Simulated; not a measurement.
Consider the ligand exchange at the Si–O bond: `O=CO[SiH2][SiH3]` + `BNC` → `BN(C)[SiH2][SiH3]` + `O=CO`.

Isolated molecules relaxed with PBE0-D4/def2-TZVP; ΔE leaves out vibrations. CCSD(T)/CBS is the MP2 limit (def2-TZVPP, def2-QZVPP) plus CCSD(T) − MP2 in def2-TZVPP, frozen cores. This one scheme is used for every species. Functionals use def2-TZVPP. HSE06 is defined as in plane-wave codes. Each species was taken in one conformer, which may not be the lowest.

`O=CO[SiH2][SiH3]`:

Z-matrix (Å, degrees):
```
Si
Si 1 2.341
O 1 1.712 2 111.7
H 1 1.484 2 112.5 3 -121.5
H 1 1.483 2 113.1 3 114.0
H 2 1.482 1 111.1 3 94.2
H 2 1.490 1 108.9 3 -145.7
H 2 1.487 1 109.1 3 -27.6
C 3 1.324 1 117.4 2 -49.7
O 9 1.201 3 124.3 1 0.5
H 9 1.099 3 111.7 1 -179.7
```

`BNC`:

Cartesian coordinates in Å:
```
B -0.380 -0.212 -1.339
N 0.133 -0.500 -0.088
C 0.221 0.395 1.042
H -0.809 0.887 -1.551
H -0.381 -1.070 -2.174
H 0.495 -1.424 0.094
H -0.190 1.364 0.759
H -0.346 0.018 1.899
H 1.258 0.542 1.359
```

`BN(C)[SiH2][SiH3]`:

Cartesian coordinates in Å:
```
B 0.762 -1.437 -0.425
N 0.647 -0.382 0.478
C 1.481 -0.297 1.671
Si -0.505 0.927 0.255
Si -1.773 0.667 -1.689
H 0.054 -1.463 -1.393
H 1.565 -2.305 -0.226
H 2.157 -1.151 1.711
H 2.078 0.620 1.669
H 0.869 -0.294 2.579
H 0.246 2.216 0.227
H -1.388 0.986 1.457
H -2.575 -0.583 -1.647
H -0.912 0.668 -2.899
H -2.706 1.827 -1.768
```

`O=CO`:

```xyz
5

O    -0.322    1.291    0.119
C     0.133    0.208    0.337
O    -0.005   -0.857   -0.456
H     0.729   -0.061    1.220
H    -0.534   -0.581   -1.220
```

| level | ΔE (kJ/mol) | difference from CCSD(T)/CBS |
| --- | --- | --- |
| PBE-D4 | 38.8 | -3.3 |
| HSE06-D4 | 38.8 | -3.3 |
| ωB97M-V | 42.8 | 0.7 |
| B2PLYP | 46.7 | 4.6 |
| PBE0 | 42.0 | -0.1 |
| r2SCAN0 | 44.4 | 2.3 |
| RPA@PBE/def2-TZVPP | 40.8 | -1.3 |
| MP2/def2-SVP | 39.5 | -2.6 |
| MP2/def2-TZVPP | 38.6 | -3.5 |
| MP2/CBS(def2) | 40.2 | -1.9 |
| CCSD(T)/CBS | 42.1 | 0 |

(1) What do rigid-rotor, harmonic-oscillator terms from PBE0-D4/def2-TZVP frequencies (298.15 K, 1 bar) make of the CCSD(T)/CBS value? (Estimate.)

Largest T1 diagnostic among the species: 0.016.

## Answers

(1) The calculation gave: ΔZPE = -1.2 kJ/mol, ΔH = +40.8 kJ/mol, ΔS = -5 J/(mol·K), ΔG = +42.1 kJ/mol.

The D4 term adds −5.5 kJ/mol with B3LYP and −3.2 kJ/mol with PBE0; it sums over pairs of atoms, weighted by their polarisabilities, and B3LYP, whose exchange is more repulsive, gets the larger term. Leaving LDA and LC-ωPBE aside and taking each functional with its dispersion term where it has one, the values, not all of them listed here, spread over 10.5 kJ/mol, from revPBE-D4 to CAM-B3LYP-D4. LDA lies −3.8 kJ/mol from PBE without D4.

B3LYP here is the variant with VWN-RPA as its local correlation; programs differ in this.

CCSD(T)/CBS has its own doubt, a few kJ/mol and more with outer-core shells, so smaller differences from it don't rank the levels.

Wall-clock times of runs on species here (5 to 15 atoms): revPBE-D4/def2-TZVPP single point (4 runs), 0.75 to 3.2 s each on 2 to 4 threads; PBE0-D4/def2-TZVPP single point (4 runs), 0.85 to 4.6 s each on 2 to 4 threads; CCSD(T)/def2-SVP single point (4 runs), 0.6 to 8.5 s each on 2 to 4 threads; wB97M-V/def2-TZVPP single point (4 runs), 3 to 18 s each on 2 to 4 threads; MP2/def2-QZVPP single point (3 runs), 4.6 to 40 s each on 4 threads; CCSD(T)/def2-QZVPP single point, 8 min on 2 threads. They ran on various AMD EPYC and Arm Neoverse processors. The hosts were shared, so the times are rough. The program was a development build.
